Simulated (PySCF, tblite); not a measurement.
Parent: `[CH3:1][c:2]1[cH:3][p:4][cH:5][cH:6][n:7]1`, C5H6NP.

Structures optimised with GFN2-xTB, isolated species. One conformer each, not checked by frequencies here.

```csv
coordinate of the parent,value
C1–C2,1.500 Å
C2–C3,1.388 Å
C3–P4,1.731 Å
P4–C5,1.736 Å
C5–C6,1.380 Å
C6–N7,1.321 Å
C2–N7,1.325 Å
C1–C2–C3,119.3°
C1–C2–N7,115.4°
C3–C2–N7,125.2°
C2–C3–P4,124.7°
C3–P4–C5,98.6°
P4–C5–C6,123.4°
C5–C6–N7,127.1°
C2–N7–C6,121.1°
```

How does the shared frame change in `[CH3:1][c:2]1[cH:3][p:4][c:5]([F:6])[cH:7][n:8]1`, C5H5FNP? Atoms pair as C1 = C1, C2 = C2, C3 = C3, P4 = P4, C5 = C5, C6 = C7, N7 = N8 (parent first).

| parent | relative | value in the relative | change |
| --- | --- | --- | --- |
| C1–C2 | C1–C2 | 1.499 Å | -0.001 |
| C2–C3 | C2–C3 | 1.389 Å | +0.001 |
| C3–P4 | C3–P4 | 1.731 Å | 0.000 |
| P4–C5 | P4–C5 | 1.743 Å | +0.007 |
| C5–C6 | C5–C7 | 1.380 Å | 0.000 |
| C6–N7 | C7–N8 | 1.318 Å | -0.003 |
| C2–N7 | C2–N8 | 1.326 Å | +0.001 |
| C1–C2–C3 | C1–C2–C3 | 119.5° | +0.2 |
| C1–C2–N7 | C1–C2–N8 | 115.3° | -0.1 |
| C3–C2–N7 | C3–C2–N8 | 125.1° | -0.1 |
| C2–C3–P4 | C2–C3–P4 | 125.8° | +1.1 |
| C3–P4–C5 | C3–P4–C5 | 96.6° | -2.0 |
| P4–C5–C6 | P4–C5–C7 | 125.6° | +2.2 |
| C5–C6–N7 | C5–C7–N8 | 125.5° | -1.6 |
| C2–N7–C6 | C2–N8–C7 | 121.3° | +0.2 |

Of the parent's bonds, P4–C5 changes most (+0.007 Å). Bonds of the relative outside the shared frame: C5–F6 1.354 Å. Point group Cs → Cs.

How does the shared frame change in `[F:1][C:2]([F:3])([F:4])[c:5]1[cH:6][p:7][cH:8][cH:9][n:10]1`, C5H3F3NP? Atoms pair as C1 = C2, C2 = C5, C3 = C6, P4 = P7, C5 = C8, C6 = C9, N7 = N10 (parent first).

```tsv
parent	relative	value in the relative	change
C1–C2	C2–C5	1.517 Å	+0.017
C2–C3	C5–C6	1.382 Å	-0.006
C3–P4	C6–P7	1.738 Å	+0.007
P4–C5	P7–C8	1.738 Å	+0.002
C5–C6	C8–C9	1.381 Å	+0.001
C6–N7	C9–N10	1.321 Å	0.000
C2–N7	C5–N10	1.319 Å	-0.006
C1–C2–C3	C2–C5–C6	117.2°	-2.1
C1–C2–N7	C2–C5–N10	115.0°	-0.4
C3–C2–N7	C6–C5–N10	127.8°	+2.6
C2–C3–P4	C5–C6–P7	123.0°	-1.7
C3–P4–C5	C6–P7–C8	98.4°	-0.2
P4–C5–C6	P7–C8–C9	124.3°	+0.9
C5–C6–N7	C8–C9–N10	126.4°	-0.7
C2–N7–C6	C5–N10–C9	120.1°	-1.0
```

Of the parent's bonds, C1–C2 changes most (+0.017 Å). Bonds of the relative outside the shared frame: F1–C2 1.348, C2–F3 1.329, C2–F4 1.348 Å. Point group Cs → Cs.

How does the shared frame change in `[CH3:1][c:2]1[cH:3][p:4][c:5]([CH:6]([CH3:7])[CH3:8])[cH:9][n:10]1` with P4–C5–C6–C7 64°, C8H12NP? Atoms pair as C1 = C1, C2 = C2, C3 = C3, P4 = P4, C5 = C5, C6 = C9, N7 = N10 (parent first).

```tsv
parent	relative	value in the relative	change
C1–C2	C1–C2	1.501 Å	+0.001
C2–C3	C2–C3	1.388 Å	0.000
C3–P4	C3–P4	1.728 Å	-0.003
P4–C5	P4–C5	1.750 Å	+0.014
C5–C6	C5–C9	1.382 Å	+0.002
C6–N7	C9–N10	1.322 Å	+0.001
C2–N7	C2–N10	1.323 Å	-0.002
C1–C2–C3	C1–C2–C3	119.6°	+0.3
C1–C2–N7	C1–C2–N10	115.7°	+0.3
C3–C2–N7	C3–C2–N10	124.7°	-0.5
C2–C3–P4	C2–C3–P4	125.0°	+0.3
C3–P4–C5	C3–P4–C5	99.2°	+0.6
P4–C5–C6	P4–C5–C9	121.5°	-1.9
C5–C6–N7	C5–C9–N10	128.3°	+1.2
C2–N7–C6	C2–N10–C9	121.3°	+0.2
```

Of the parent's bonds, P4–C5 changes most (+0.014 Å). Bonds of the relative outside the shared frame: C5–C6 1.509, C6–C7 1.529, C6–C8 1.528 Å.

All values are computed, not measured.

Timing: 3 of the runs behind this (inputs of 13 to 22 atoms) took 0.25 to 50 s of wall time each, on one thread of Arm Neoverse N1 or Arm Neoverse V1 (where recorded). Some hosts were shared with other jobs, which can slow a run.
